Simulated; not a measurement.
Results of a calculation; reference values are marked as such.
Rf I, configuration [Rn] 5f14 6d3 7s1 (not the ground configuration).

Code: a radial shooting solver on a logarithmic mesh with Libxc functionals. Model: scalar-relativistic Kohn-Sham, PBE, spin-unpolarised, spherical densities, finite nucleus; Fermi nuclear charge, rms radius 5.95 fm (estimated from 0.836 A^(1/3) + 0.57 fm).

Energy parts (eV):
total: -1046570.38
kinetic: 1308926.96
electron-nucleus: -2721275.18
Hartree: 381903.83
exchange-correlation: -16125.99

Orbitals (lengths in bohr, moments of r in powers of bohr; <r^-3> diverges for s and p1/2; r(max) is where P^2 peaks):
orbital,occ.,eigenvalue (eV),<r>,<r^-3>,r(max),<1/r>
1s,2,-157644.7,0.01124,-,0.006353,156.3
2s,2,-30978.49,0.04712,-,0.03947,36.93
2p,6,-24411.40,0.04576,81660,0.03521,28.35
3s,2,-8117.496,0.1222,-,0.1129,13.40
3p,6,-6342.714,0.1295,20810,0.1190,11.05
3d,10,-5088.746,0.1187,2028,0.09804,10.07
4s,2,-2211.563,0.2615,-,0.2503,5.874
4p,6,-1635.061,0.2876,5831,0.2739,4.963
4d,10,-1157.069,0.2969,529.8,0.2764,4.467
4f,14,-686.3993,0.2850,123.3,0.2350,4.123
5s,2,-523.0027,0.5253,-,0.5051,2.743
5p,6,-335.8546,0.5997,1557,0.5695,2.302
5d,10,-168.8608,0.6880,120.4,0.6317,1.943
5f,14,-16.8460,0.9427,16.33,0.7412,1.406
6s,2,-76.4505,1.142,-,1.046,1.171
6p,6,-32.8144,1.463,238.0,1.283,0.8857
6d,3,-1.8882,2.962,5.282,1.976,0.4527
7s,1,-5.6732,3.328,-,2.784,0.3766

The highest occupied level is 6d at -1.888 eV. The electron density at the nucleus is 1.951e+07 e/bohr^3 (large components only). Summed over all electrons, <r^2> = 89.98 bohr^2, which gives a Langevin (diamagnetic) susceptibility term of -71.3 x 10^-6 cm^3/mol.

Timing: the run behind this took 0.19 s (wall time) on one thread (processor not recorded).
